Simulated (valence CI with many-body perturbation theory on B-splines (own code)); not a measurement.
## Level structure of Hs101+

Calculated by valence CI with perturbative core correlation (CI+MBPT): five valence electrons over a frozen Dirac-Fock core [He], radial functions for each j: 11 s, 11 p, 10 d, 8 f, 5 g, 2 h, with the one-electron correlation potential Σ1, the two-electron term Σ2, the three-electron term Σ3, Breit, model QED; selected CI, second order for the rest, scaled by the run's own slope (own B-spline code, finite nucleus).

No measured spectrum was set against this ion. As an estimate, large intervals hold to a few tenths of a per cent, small ones and those within an open d or f shell to about a per cent. Among the levels kept, up to 5000 cm⁻¹ of a level comes from second order outside the variational space, and about a tenth of that is noise between levels of different J, which matters for small intervals.

Levels 91 to 107 of 107, with energies above the lowest level, (2s^2 2p1/2^2 2p3/2) J=3/2. "Leading %" is the weight of the configuration and term that name the level; weights of strongly mixed levels are sums over their largest components and can fall short, so below about 35 % the name and the second component can differ from the true leading terms, or belong to a minority configuration. In the jj column 3d3/2^4 stands for four electrons in 3d with j = 3/2. Lifetimes count E1, E2, E3, M1 and M2 decay at the calculated energies, and are blank where another channel may lead or the interval is too uncertain; long ones can be off by a factor of two.

| No. | Configuration | Term | J | E (eV) | Leading % | Lifetime | g | Leading jj |
| --- | --- | --- | --- | --- | --- | --- | --- | --- |
| 91 | 2s²2p²5d | ²D | 3/2 | 31626 | 44 | 1.60 fs | 0.787 | 2s^2 2p1/2^2 5d3/2 (100 %) |
| 92 | 2s²2p²5d | ²D | 5/2 | 31751 | 38 | 591 as | 1.189 | 2s^2 2p1/2^2 5d5/2 (100 %) |
| 93 | 2s²2p²5f | ²F° | 5/2 | 31763 | 43 | 1.12 fs | 0.845 | 2s^2 2p1/2^2 5f5/2 (100 %) |
| 94 | 2s²2p²5f | ²F° | 7/2 | 31819 | 38 | 1.15 fs | 1.132 | 2s^2 2p1/2^2 5f7/2 (100 %) |
| 95 | 2s²2p²5g | ²G | 7/2 | 31819 | 42 | 2.05 fs | 0.877 | 2s^2 2p1/2^2 5g7/2 (100 %) |
| 96 | 2s²2p²5g | ²G | 9/2 | 31851 | 39 | 2.11 fs | 1.100 | 2s^2 2p1/2^2 5g9/2 (100 %) |
| 97 | 2s²2p²6s | ⁴P | 1/2 | 33105 | 45 | 2.24 fs | 1.991 | 2s^2 2p1/2^2 6s (100 %) |
| 98 | 2s²2p²6p | ²P° | 1/2 | 33126 | 48 | 2.75 fs | 0.654 | 2s^2 2p1/2^2 6p1/2 (100 %) |
| 99 | 2s²2p²6p | ²P° | 3/2 | 33441 | 37 | 7.98 fs | 1.326 | 2s^2 2p1/2^2 6p3/2 (100 %) |
| 100 | 2s²2p²6d | ²D | 3/2 | 33455 | 44 | 2.47 fs | 0.791 | 2s^2 2p1/2^2 6d3/2 (100 %) |
| 101 | 2s²2p²6d | ²D | 5/2 | 33528 | 38 | 1.03 fs | 1.192 | 2s^2 2p1/2^2 6d5/2 (100 %) |
| 102 | 2s²2p²6f | ²F° | 5/2 | 33534 | 43 | 1.96 fs | 0.849 | 2s^2 2p1/2^2 6f5/2 (100 %) |
| 103 | 2s²2p²6f | ²F° | 7/2 | 33566 | 38 | 2.03 fs | 1.135 | 2s^2 2p1/2^2 6f7/2 (100 %) |
| 104 | 2s²2p²6g | ²G | 7/2 | 33567 | 42 | 3.48 fs | 0.881 | 2s^2 2p1/2^2 6g7/2 (100 %) |
| 105 | 2s²2p²6g | ²G | 9/2 | 33586 | 39 | 3.59 fs | 1.104 | 2s^2 2p1/2^2 6g9/2 (100 %) |
| 106 | 2s²2p²6h | ²H° | 9/2 | 33586 | 42 | 5.42 fs | 0.901 | 2s^2 2p1/2^2 6h9/2 (100 %) |
| 107 | 2s²2p²6h | ²H° | 11/2 | 33598 | 39 | 5.51 fs | 1.083 | 2s^2 2p1/2^2 6h11/2 (100 %) |

The calculation behind this needed 81 s of wall time on one thread of Arm Neoverse V1. The host was shared with other jobs.
